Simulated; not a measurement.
**Abstraction of H: GeH2(CH3)Cl + SnH(CH3)(CN) → GeH2(CH2)Cl + SnH2(CH3)(CN)**

Gas-phase species: GeH2(CH3)Cl, singlet; SnH(CH3)(CN), doublet; GeH2(CH2)Cl, doublet; SnH2(CH3)(CN), singlet. A radical takes H: the energy is the difference in strength between the C–H bond broken and the Sn–H bond made.

Shapes, held fixed at every level: PBE0-D4/def2-TZVP. Flexible molecules stand in one conformer, not always the lowest. Programs: an electronic-structure code. The zero-point and thermal change to 298 K, harmonic and unscaled (PBE0-D4/def2-TZVP), is -14.0 kJ/mol.

Q: Estimate ΔH(298 K) of this reaction.

A: The highest level, CCSD(T)/def2-TZVPP, gives ΔH(298 K) = +107.6 kJ/mol; the levels span +82.1 to +116.7. The column of differences is taken from that level and isn't an error. No measured value is set beside it here. Open shells run unrestricted. For atoms past krypton def2 sets carry core potentials with scalar relativity. Relativity is left out for Ge. Outer-core shells of Ge, Sn are correlated, in sets that cover them unevenly.

```json
{"level": "MP2/def2-TZVPP", "kind": "perturbation theory", "ΔH(298 K) (kJ/mol)": "+116.7", "less CCSD(T)/def2-TZVPP": "+9.1"}
{"level": "HF/def2-SVP", "kind": "Hartree–Fock", "ΔH(298 K) (kJ/mol)": "+82.1", "less CCSD(T)/def2-TZVPP": "-25.5"}
{"level": "r2SCAN-D4/def2-TZVPP", "kind": "meta-GGA", "ΔH(298 K) (kJ/mol)": "+109.3", "less CCSD(T)/def2-TZVPP": "+1.7"}
{"level": "r2SCAN0-D4/def2-TZVPP", "kind": "global hybrid", "ΔH(298 K) (kJ/mol)": "+106.6", "less CCSD(T)/def2-TZVPP": "-1.0"}
{"level": "wB97M-V/def2-TZVPP", "kind": "range-separated hybrid", "ΔH(298 K) (kJ/mol)": "+116.4", "less CCSD(T)/def2-TZVPP": "+8.8"}
{"level": "CCSD(T)/def2-SVP", "kind": "coupled cluster or CI", "ΔH(298 K) (kJ/mol)": "+111.3", "less CCSD(T)/def2-TZVPP": "+3.7"}
{"level": "CCSD(T)/def2-TZVPP", "kind": "coupled cluster or CI", "ΔH(298 K) (kJ/mol)": "+107.6", "less CCSD(T)/def2-TZVPP": "0.0"}
```

Time and hardware: 24 timed runs behind this (inputs of 7 to 9 atoms) needed 3.8 s to 2.3 min of wall time each (median 8 s), on 2 to 4 threads of AMD EPYC 7B13 or Intel Xeon at 2.8 GHz (where recorded). For example: r2SCAN-D4/def2-TZVPP single point (4 runs), 4.2 to 6 s each; CCSD(T)/def2-SVP single point (4 runs), 3.8 to 7.5 s each; wB97M-V/def2-TZVPP single point (4 runs), 8.5 to 14 s each; CCSD(T)/def2-TZVPP single point (4 runs), 81 s to 2.3 min each. This isn't a like-for-like benchmark. Some hosts were shared, so the times are rough. The program was a development build.
